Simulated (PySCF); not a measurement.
## Computed structure and properties of [No(H2CO)]2+

System: [No(H2CO)]2+ (singlet); start: template (C2v). Method: PySCF 2.14.0, RKS PBE0, No Stuttgart RSC 1997 with ECP60, O def2-SVP, C def2-SVP, H def2-SVP; non-relativistic Hamiltonian with scalar-relativistic core potentials where named; density fitting; no spin-orbit coupling.

Input of the relaxation:

```python
mol = gto.M(atom='''
No     0.00000     0.00000    -0.33079
O      0.00000     0.00000     2.24721
C      0.00000     0.00000     3.46721
H      0.94000    -0.00000     4.04721
H     -0.94000     0.00000     4.04721''',
    basis={'No': 'Stuttgart RSC 1997', 'O': 'def2-SVP', 'C': 'def2-SVP', 'H': 'def2-SVP'},
    ecp={'No': 'Stuttgart RSC 1997'},
    charge=2, spin=0)
mf = dft.RKS(mol, xc='PBE0')
mf.grids.atom_grid = (50, 194)  # f atoms: unpruned, at least (60, 302)
mf = mf.density_fit()  # fitting sets: No AutoAux, O def2-universal-JKFIT, C def2-universal-JKFIT, H def2-universal-JKFIT
mf.conv_tol = 1e-08; mf.max_cycle = 55
mf.kernel(dm0)  # dm0: converged density of the start geometry
# quasi-Newton relaxation in Cartesian coordinates to a largest gradient under 0.00045 Eh/bohr, steps kept in the point group
```

Run from Python with OMP_NUM_THREADS=2; the lines above give its settings. Where DIIS fails, smearing, a level shift and second-order steps follow.
It took 41 s on 2 threads of Arm Neoverse V2 (shared host), from the converged density of the start.

Course of the relaxation:

```tsv
step	energy above end (eV)	largest force component within the symmetry (eV/Å)
0	0.3661	1.795
1	0.1725	1.313
2	0.0672	1.337
3	0.0102	0.514
4	0.0006	0.103
5	0.0000	0.047
6	0.0000	0.008
```

Relaxed geometry (C2v):

```xyz
5

No    0.0000    0.0000   -0.0483
O     0.0000    0.0000    2.1781
C     0.0000    0.0000    3.4091
H     0.9555    0.0000    3.9696
H    -0.9555    0.0000    3.9696
```

```json
{"contact": "No1–O2 (H2CO)", "Å": "2.226"}
```

On the finer grid (75, 302):

```yaml
HOMO: -18.39 eV
LUMO: -12.63 eV
Dipole_about_the_centre_of_mass: 4.44 D
Set_of_Mulliken_populations_of_No1_outside_the_core_potential: s 4.06, p 12.03, d 10.16, f 14.00
D3_BJ_dispersion_energy_not_in_the_energies: -0.076 eV
```

| atom | Mulliken (e) | Löwdin (e) | spin (e) |
| --- | --- | --- | --- |
| No1 | 1.74 | 1.61 | 0.00 |
| O2 | -0.39 | -0.13 | 0.00 |
| C3 | 0.29 | 0.37 | 0.00 |
| H4 | 0.18 | 0.08 | 0.00 |
| H5 | 0.18 | 0.08 | 0.00 |

On the grid (50, 194), as all that follows. Harmonic modes: a minimum; lowest 164 cm⁻¹ (negative: unstable), highest 3188 cm⁻¹, zero-point energy 0.786 eV.

Taking off one H2CO (charge 0, singlet; the rest: singlet) in vacuum, both parts rigid, costs 2.98 eV; the small basis without counterpoise inflates it. Parting with an electron moved from the ligand to the metal can be far cheaper, even downhill.

Rigid scan of H2CO along the line from its metal:

```json
{"distance to O2 (Å)": "1.93", "energy (eV)": "0.705"}
{"distance to O2 (Å)": "2.03", "energy (eV)": "0.267"}
{"distance to O2 (Å)": "2.13", "energy (eV)": "0.057"}
{"distance to O2 (Å)": "2.23", "energy (eV)": "0.000"}
{"distance to O2 (Å)": "2.33", "energy (eV)": "0.042"}
{"distance to O2 (Å)": "2.43", "energy (eV)": "0.146"}
{"distance to O2 (Å)": "2.63", "energy (eV)": "0.443"}
```

One start shape was tried, so this needn't be the lowest isomer.

No other spin state of this charge was computed.
